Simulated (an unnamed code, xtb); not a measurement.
## Ligand exchange: CH7ClSi2 + NaF → CH7FSi2 + NaCl

Species: CH7ClSi2 `[SiH3]C[SiH2]Cl`, singlet; NaF, singlet; CH7FSi2 `F[SiH2]C[SiH3]`, singlet; NaCl, singlet. The partners trade Cl for F: Si–Cl and Na–F bonds give way to Si–F and Na–Cl.

Shapes, held fixed at every level: PBE0-D4/def2-TZVP. Flexible molecules stand in one conformer, not always the lowest. Programs: unnamed code, xtb 6.7.1. Electronic energies: no zero-point or thermal term.

**Question.** Estimate ΔE of this reaction.

**Answer.** The highest level, CCSD(T)/def2-TZVPP, gives ΔE = -114.2 kJ/mol; the levels span -145.2 to -108.6. The column of differences is taken from that level and isn't an error. No measured value is set beside it here. Outer-core shells of Na are correlated in most correlated rows, in sets that cover them unevenly.

```tsv
level	kind	ΔE (kJ/mol)	less CCSD(T)/def2-TZVPP
GFN1-xTB	semi-empirical	-116.3	-2.1
HF/def2-TZVPP	Hartree–Fock	-145.2	-31.0
B3LYP-D4/def2-TZVPP	global hybrid	-108.6	+5.6
wB97X-V/def2-TZVPP	range-separated hybrid	-110.4	+3.8
B2PLYP/def2-TZVPP	double hybrid	-112.5	+1.7
MP2/def2-TZVPP	perturbation theory	-108.8	+5.4
CCSD/def2-TZVPP	coupled cluster or CI	-118.3	-4.1
CCSD(T)/def2-TZVPP	coupled cluster or CI	-114.2	0.0
```
